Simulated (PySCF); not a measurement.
Calculation: PBE-D3(BJ)/def2-TZVP // PBE0-D3(BJ)/def2-TZVP run with PySCF. Gas-phase values, no solvent. Delta-SCF ions had no search for a lower state. Excitations are Tamm–Dancoff values on a coarser integration grid. The basis has no diffuse functions, so Rydberg states are missing or too high.

Reference species (SMILES): `C/C=[SiH]/C` (neutral, multiplicity 1).

```yaml
vertical ionisation energy (Delta-SCF): 7.78 eV
brightest of the four lowest singlets (TDA): 5.33 eV
```

Changed species: `C/C=C\[SiH3]`.

Problem. What does the change do to the vertical ionisation energy (Delta-SCF) and brightest of the four lowest singlets (TDA)?

Solution. the vertical ionisation energy (Delta-SCF) rises by 1.64 eV, to 9.42 eV; the brightest of the four lowest singlets (TDA) rises by 1.22 eV, to 6.55 eV.
